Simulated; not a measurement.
Frontier orbitals of CH$_{5}$Cl$_{2}$NSi, SMILES `CN[SiH](Cl)Cl`.

```xyz
10

C    -0.6091    1.2066   -0.5155
N    -0.4293   -0.2306   -0.4379
Si    0.7902   -0.9568    0.4777
Cl    0.6039   -0.6800    2.5090
Cl    0.7177   -2.9636    0.1111
H    -1.2830    1.5965    0.2553
H     0.3562    1.7041   -0.3916
H    -0.9966    1.4941   -1.4960
H    -1.2590   -0.7675   -0.6359
H     2.1091   -0.4029    0.1238
```

Charge 0, multiplicity 1. Geometry: relaxed with PBE0-D4/def2-TZVP. It is one conformer, not always the lowest. Basis def2-TZVPP, the Gaussian-basis code of the program.

| functional | HOMO (eV) | LUMO (eV) | gap (eV) |
| --- | --- | --- | --- |
| PBE | -6.11 | -0.46 | 5.65 |
| PBE0 | -7.51 | 0.45 | 7.96 |
| r2SCANh | -6.92 | 0.28 | 7.20 |
| r2SCAN0 | -7.71 | 0.73 | 8.44 |
| BHLYP | -8.83 | 1.31 | 10.14 |
| ωB97M-V | -9.84 | 2.16 | 12.00 |

From PBE to PBE0 the HOMO moves by −1.40 eV and the LUMO by +0.90 eV, and with ωB97M-V by −3.73 and +2.62 eV, so the gap grows from 5.66 to 12.00 eV with exact exchange. A positive LUMO is unbound and depends on the basis.

Wall-clock times of runs on this molecule (10 atoms): PBE0-D4/def2-TZVPP single point, 2.9 s; B97M-V/def2-TZVPP single point, 5.5 s; PBE0-D4/def2-TZVP relaxation, 29 s; PBE0-D4/def2-TZVP vibrational analysis, 2.3 min. They ran on 4 threads of Intel Xeon Platinum 8488C. The hosts were shared, and the program was a development build.
